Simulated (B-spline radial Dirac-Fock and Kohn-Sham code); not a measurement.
## Form factor and incoherent scattering function of Th⁷¹⁺

System: the Th⁷¹⁺ ion, configuration [Ar] 3d1.

Model: Dirac-Fock orbitals of the configuration average with a finite nucleus. Program: a radial B-spline solver. f₀ is the Fourier transform of the spherical electron density, S the Waller-Hartree incoherent function, and s = sin θ/λ.

```
s (Å⁻¹)      f₀       S
      0  19.000   0.000
   0.05  18.996   0.005
    0.1  18.982   0.019
   0.15  18.960   0.043
    0.2  18.929   0.077
   0.25  18.889   0.120
    0.3  18.840   0.172
   0.35  18.782   0.233
    0.4  18.717   0.303
   0.45  18.642   0.381
    0.5  18.560   0.468
    0.6  18.372   0.666
    0.7  18.153   0.893
    0.8  17.905   1.147
    0.9  17.631   1.424
      1  17.332   1.723
    1.1  17.012   2.039
    1.2  16.672   2.369
    1.4  15.942   3.060
    1.6  15.166   3.773
    1.8  14.362   4.489
      2  13.550   5.194
    2.5  11.590   6.841
      3   9.878   8.271
    3.5   8.501   9.480
      4   7.458  10.489
      5   6.119  12.042
      6   5.294  13.195
```

f₀ starts at the number of electrons, 19, and has fallen to half at s ≈ 3.14 Å⁻¹. The sum of ⟨r²⟩ over the electrons is 0.2431 bohr².

Values without a named source are computed, but for edge energies of neutral atoms, which are taken from tables.
